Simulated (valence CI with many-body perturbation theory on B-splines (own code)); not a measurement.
Results of a calculation; reference values are marked as such.
# Sensitivity of CI+MBPT for Lu LIX

Level of theory: configuration interaction combined with many-body perturbation theory (CI+MBPT): three valence electrons over a frozen Dirac-Fock core [Ne], radial functions for each j: 6 s, 6 p, 5 d, 3 f, 1 g, with the one-electron correlation potential Σ1, the two-electron term Σ2, the three-electron term Σ3, Breit, model QED; selected CI, second order for the rest, scaled by the run's own slope (own B-spline code, finite nucleus).

The last digits are not significant, and no measured levels were compared; by estimate large intervals hold to a few tenths of a per cent, small ones and those within an open d or f shell to about a per cent.

The reference run has the lowest level (3s^2 3p1/2) J=1/2 and an ionisation energy of 6071.01 eV. Its largest variational space holds 2759 state functions.

Levels are named by their leading jj configuration (3d3/2^4 stands for four electrons in 3d with j = 3/2), which in mixed levels can hold well under half, so a name can repeat and another be missing. Letters in brackets count levels of one name in rising energy.

Changed runs:
A. correlating orbitals by l 3 3 3 2 1 → 4 4 0 0 0
B. scale of Σ2 1 → 0.8
C. natural orbitals for correlation on → off
D. box radius (bohr) 1.4286 → 0.57 (bad on purpose)

Excitation energies of the reference run in cm⁻¹, and shifts in cm⁻¹:

```csv
Level,Reference,A,B,C,D
(3s 3p1/2^2) J=1/2,1262770,+93,+88,+0.4,-555
(3s^2 3p3/2) J=3/2,2407990,-11,-142,-272,+2062
(3s 3p1/2 3p3/2) J=3/2 [a],3441550,-1162,-461,-1159,
(3s 3p1/2 3p3/2) J=5/2,3579570,-128,-237,-517,
(3s 3p1/2 3p3/2) J=3/2 [b],3744190,+430,+71,-115,
(3s 3p1/2 3p3/2) J=1/2,3820260,+853,+657,+195,
(3s^2 3d3/2) J=3/2,4194730,+2418,+962,+943,
(3s^2 3d5/2) J=5/2,4675450,+1608,+554,+346,
(3p1/2^2 3p3/2) J=3/2,4987450,+309,+135,-331,
(3s 3p1/2 3d3/2) J=3/2 [a],5095210,+372,+148,-499,
(3s 3p1/2 3d3/2) J=5/2,5192180,+1072,+125,-191,
(3s 3p1/2 3d3/2) J=1/2,5393880,+2115,+789,+562,
Ionisation energy (eV),6071.01,-0.19,+0.016,-0.24,-0.36
```

A blank means that the level has no clear partner in that run.

Timing: 5 timed runs behind this needed 6.1 to 10 s of wall time each (median 8.7 s), on one thread of AMD EPYC 7R32 (Zen 2). The hosts were shared with other jobs.
